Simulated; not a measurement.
Problem. These are the eigenvalues of the occupied orbitals of an atom or ion with whole-number occupations (eV). Method: scalar-relativistic Kohn-Sham, LDA (Slater exchange, Perdew-Wang correlation), spin-polarised, spherical densities, point nucleus; computed with a radial shooting solver on a logarithmic mesh with Libxc functionals.

1s down: -125573.6
1s up: -125573.6
2s up: -23774.43
2s down: -23774.38
2p up: -19508.32
2p down: -19508.27
3s up: -6066.908
3s down: -6066.210
3p up: -4893.006
3p down: -4892.281
3d up: -3928.643
3d down: -3928.054
4s up: -1576.607
4s down: -1576.080
4p up: -1193.911
4p down: -1193.422
4d up: -827.8088
4d down: -827.2723
4f up: -445.8702
4f down: -445.1227
5s up: -358.9668
5s down: -356.6138
5p up: -238.6569
5p down: -235.6899
5d up: -117.3837
5d down: -113.8524
6s up: -57.4546
6s down: -53.8595
6p up: -29.2575
6p down: -26.3781
5f up: -9.0323
6d up: -6.7483

Which element is it, and in what charge state? The configuration may be excited. Open shells, if any, are filled with parallel spins first.

Solution. Z = 95, americium, charge +1: Am+ in [Rn] 5f7 6d1. The list shows which subshells hold electrons but not how many an open one holds; the 1s level, -4614.7 hartree, gives Z - s = 96.1 by -(Z - s)^2/2, which with screening and relativity narrows Z to a few neighbours, and the depths of the outer levels then fix element, charge and occupations together.

The run behind this took 0.42 s (wall time) on one thread (processor not recorded).
